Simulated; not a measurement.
A structure relaxed at PBE0-D4/def2-TZVP, charge 0, multiplicity 1:

```xyz
17

C    -0.932   -0.605   -1.755
N    -1.021   -0.112   -0.372
B     0.340   -0.187    0.546
C    -0.044    0.497    1.943
C     1.558    0.477   -0.248
Cl    0.573   -2.054    0.755
H    -0.244    0.028   -2.311
H    -1.911   -0.595   -2.237
H    -0.538   -1.619   -1.725
H    -1.718   -0.650    0.139
H    -1.336    0.856   -0.363
H    -0.242    1.572    1.838
H     0.786    0.400    2.647
H    -0.916    0.041    2.426
H     1.832   -0.050   -1.167
H     1.365    1.527   -0.505
H     2.447    0.474    0.388
```

Task: Give its formula and SMILES.

Result: C3H11BClN, `C[NH2+][B-](C)(C)Cl`.

Task: Point group (tolerance 0.08 Å, 0.16 Å for H)?

Result: C1.

Task: Summarise the bond lengths by kind.

Result: 1 × C–N 1.471 Å; 9 × C–H 1.088 to 1.098 Å; 1 × B–N 1.643 Å; 2 × H–N 1.017 to 1.018 Å; 2 × B–C 1.598 to 1.601 Å; 1 × B–Cl 1.893 Å.

Program: an electronic-structure code.

Wall-clock time of a run on this molecule (17 atoms): PBE0-D4/def2-TZVP relaxation, 58 s. It ran on 4 threads of Arm Neoverse V1. The host was shared, so the time is rough. The program was a development build.
